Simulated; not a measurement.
The numbers below are computed, except where a source is named.
Task: Rf, 104 electrons, occupied as [Rn] 5f14 6d2 7s2. Level of theory: scalar-relativistic Kohn-Sham, PBE, spin-polarised, spherical densities, point nucleus; open shells are filled with parallel spins first (spin-orbit coupling, left out, can overturn this in heavy ions) (a radial shooting solver on a logarithmic mesh with Libxc functionals). Some entries of the table are withheld. Estimate them.

| orbital | occ. | eigenvalue (eV) | r(max) (bohr) | <r^2> (bohr^2) |
|---|---|---|---|---|
| 1s down | 1 | -158316.8 | 0.006308 | 0.0001797 |
| 1s up | 1 | -158316.8 | 0.006308 | 0.0001797 |
| 2s up | 1 | -31110.07 | 0.03932 | 0.002643 |
| 2s down | 1 | -31110.04 | 0.03932 | 0.002643 |
| 2p up | 3 | -24408.28 | 0.03521 | 0.002577 |
| 2p down | 3 | -24408.26 | 0.03521 | 0.002577 |
| 3s up | 1 | -8149.784 | 0.1126 | 0.01705 |
| 3s down | 1 | -8149.782 | 0.1126 | 0.01705 |
| 3p up | 3 | -6342.060 | 0.1191 | 0.01950 |
| 3p down | 3 | -6342.058 | 0.1191 | 0.01950 |
| 3d up | 5 | -5088.289 | 0.09804 | 0.01646 |
| 3d down | 5 | -5088.278 | 0.09805 | 0.01646 |
| 4s up | 1 | -2221.048 | 0.2497 | 0.07683 |
| 4s down | 1 | -2221.033 | 0.2497 | 0.07683 |
| 4p up | 3 | -1635.159 | 0.2740 | 0.09386 |
| 4p down | 3 | -1635.145 | 0.2740 | 0.09386 |
| 4d up | 5 | -1157.246 | 0.2764 | 0.1013 |
| 4d down | 5 | -1157.229 | 0.2764 | 0.1013 |
| 4f up | 7 | -686.6382 | 0.2350 | 0.09407 |
| 4f down | 7 | -686.6233 | 0.2350 | 0.09407 |
| 5s up | 1 | -526.0389 | 0.5041 | 0.3072 |
| 5s down | 1 | -526.0016 | 0.5041 | 0.3072 |
| 5p up | 3 | -336.2293 | 0.5696 | 0.4038 |
| 5p down | 3 | -336.2022 | 0.5696 | 0.4038 |
| 5d up | 5 | -169.2817 | 0.6318 | 0.5375 |
| 5d down | 5 | -169.2580 | 0.6318 | 0.5373 |
| 6s up | 1 | -77.6350 | 1.044 | 1.451 |
| 6s down | 1 | -77.3551 | 1.043 | 1.444 |
| 6p up | 3 | -33.5458 | (1) | 2.421 |
| 6p down | 3 | -32.9100 | (2) | 2.393 |
| 5f up | 7 | -17.3834 | 0.7416 | (3) |
| 5f down | 7 | -17.2222 | 0.7413 | (4) |
| 7s up | 1 | -6.2277 | 2.745 | 11.92 |
| 7s down | 1 | -5.2734 | 2.769 | 12.59 |
| 6d up | 2 | -2.4841 | 1.960 | 9.684 |
| 6d down | 0 | -1.5239 | 1.948 | 10.95 |

Result: 
(1) 6p up r(max) (bohr): 1.284
(2) 6p down r(max) (bohr): 1.280
(3) 5f up <r^2> (bohr^2): 1.079
(4) 5f down <r^2> (bohr^2): 1.064

Timing: the calculation behind this needed 0.42 s of wall time on one thread (processor not recorded).
